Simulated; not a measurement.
One change: `OC(F)(F)F` becomes `[OH][Ge]([F])([F])[F]`.

PBE0-D4/def2-TZVP geometries, multiplicity 1. Each molecule was computed in one conformer, which needn't be the lowest.

Scalar relativity is left out up to krypton.

```json
{"property": "size of the dipole moment (PBE/def2-TZVPP) / D", "`OC(F)(F)F`": "1.91"}
{"property": "HOMO–LUMO gap (PBE0/def2-TZVPP) / eV", "`OC(F)(F)F`": "11.27"}
{"property": "LUMO energy (ωB97M-V/def2-TZVPP) / eV", "`OC(F)(F)F`": "2.12"}
{"property": "HOMO energy (PBE/def2-TZVPP) / eV", "`OC(F)(F)F`": "-8.57"}
{"property": "HOMO–LUMO gap (PBE/def2-TZVPP) / eV", "`OC(F)(F)F`": "8.37"}
{"property": "HOMO energy (PBE0/def2-TZVPP) / eV", "`OC(F)(F)F`": "-10.57"}
```

Q: Give the same properties after the change, and the shifts. (Best estimate.)

A: The calculation gave: 
```csv
property,`[OH][Ge]([F])([F])[F]`,shift
size of the dipole moment (PBE/def2-TZVPP) / D,2.16,0.25
HOMO–LUMO gap (PBE0/def2-TZVPP) / eV,9.45,-1.82
LUMO energy (ωB97M-V/def2-TZVPP) / eV,0.73,-1.39
HOMO energy (PBE/def2-TZVPP) / eV,-8.80,-0.23
HOMO–LUMO gap (PBE/def2-TZVPP) / eV,6.45,-1.92
HOMO energy (PBE0/def2-TZVPP) / eV,-10.70,-0.13
```

With PBE0 the HOMO falls by 0.13 eV and the LUMO falls by 1.95 eV, so the gap narrows by about 1.82 eV. PBE moves the HOMO by -0.23 eV and ωB97M-V by -0.12 eV. Dipoles are sizes alone; their direction can turn.

Positive LUMOs are unbound, so they and the gaps depend on the basis.

Wall times of runs on species here (6 atoms): PBE0-D4/def2-TZVPP single point (2 runs), 1.6 to 1.8 s each; B97M-V/def2-TZVPP single point (2 runs), 3.9 to 4.7 s each; PBE0-D4/def2-TZVP relaxation (2 runs), 16 to 19 s each; PBE0-D4/def2-TZVP vibrational analysis (2 runs), 59 to 60 s each. They ran on 2 to 4 threads of Arm Neoverse V1 (where recorded). Some hosts were shared, so the times are rough. The program was a development build.
